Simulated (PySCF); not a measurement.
Positional isomers: azulene fluoro+boryl. Gas-phase values, no solvent. One relaxed conformer stands for each flexible species; it need not be the lowest. Strings in code marks are SMILES.

The HOMO from two functionals at the same geometries (B3LYP-D3(BJ)/def2-SVP), both in PySCF: PBE-D3(BJ)/def2-TZVP and TPSSh-D3(BJ)/def2-TZVP. 

| species | PBE-D3(BJ)/def2-TZVP (eV) | TPSSh-D3(BJ)/def2-TZVP (eV) |
|---|---|---|
| `Bc1c(F)cc2cccccc1-2` | -5.66 | -5.92 |
| `c1(B)cc(cc2-c(c1)ccc2)F` | -5.40 | -5.64 |
| `Bc1cc(F)ccc2cccc1-2` | -5.26 | -5.52 |
| `Bc1cc2ccc(F)ccc-2c1` | -5.34 | -5.59 |
| `c12cc(B)c(ccc-1ccc2)F` | -5.49 | -5.73 |
| `c12cc(B)cc-2ccccc1F` | -5.33 | -5.57 |
| `Bc1c(c2cccccc-2c1)F` | -5.09 | -5.34 |
| `Bc1ccc(F)c2cccc-2c1` | -5.52 | -5.76 |
| `Bc1ccc(F)cc2cccc1-2` | -5.17 | -5.43 |
| `Bc1ccc2cc(F)cc-2cc1` | -5.44 | -5.70 |

Over these rows, drawn at random from the members with no instability flagged (it was tested for open shells, ions and some series alone), PBE minus TPSSh-D3(BJ): mean +0.25 eV, from +0.24 eV to +0.26 eV.
